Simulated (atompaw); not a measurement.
# An all-electron radial function and its pseudo partner (protactinium (Pa))

Columns: radius, all-electron u(r) and pseudo u(r) of the 5f shell (level -24.51 eV) of protactinium in the configuration [Xe] 4f14 5d10 5f2 6s2 6p6 6d0 7s0 7p0; LDA (PW92), scalar-relativistic, PAW (atompaw) scheme, atompaw 4.2.0.5.

| r (bohr) | all-electron | pseudo |
| --- | --- | --- |
| 0.115 | -0.1880 | 0.0000 |
| 0.231 | -0.4138 | 0.0003 |
| 0.346 | -0.2735 | 0.0015 |
| 0.462 | 0.0368 | 0.0047 |
| 0.577 | 0.3410 | 0.0111 |
| 0.692 | 0.5759 | 0.0218 |
| 0.808 | 0.7327 | 0.0382 |
| 0.923 | 0.8209 | 0.0607 |
| 1.038 | 0.8593 | 0.0897 |
| 1.154 | 0.8628 | 0.1252 |
| 1.269 | 0.8433 | 0.1655 |
| 1.385 | 0.8090 | 0.2097 |
| 1.500 | 0.7665 | 0.2547 |
| 1.615 | 0.7195 | 0.2982 |
| 1.731 | 0.6703 | 0.3379 |
| 1.846 | 0.6215 | 0.3705 |
| 1.962 | 0.5733 | 0.3942 |
| 2.077 | 0.5274 | 0.4072 |
| 2.192 | 0.4838 | 0.4093 |
| 2.308 | 0.4423 | 0.4008 |
| 2.423 | 0.4037 | 0.3836 |
| 2.538 | 0.3678 | 0.3597 |
| 2.654 | 0.3341 | 0.3318 |
| 2.769 | 0.3032 | 0.3028 |
| 2.885 | 0.2745 | 0.2745 |
| 3.000 | 0.2483 | 0.2483 |

Q: How many radial nodes do the two functions have?

A: The all-electron 5f function has n − l − 1 = 1; the pseudo-wave has 0, since the states of the same l below it are removed with the core.

Q: Is the pseudo-wave norm-conserving?

A: No, it belongs to a PAW set: the norm inside the radius is not constrained, and the difference is carried by the augmentation charge.

Time and hardware: the atompaw run behind this took 16 s on one thread (processor not recorded).
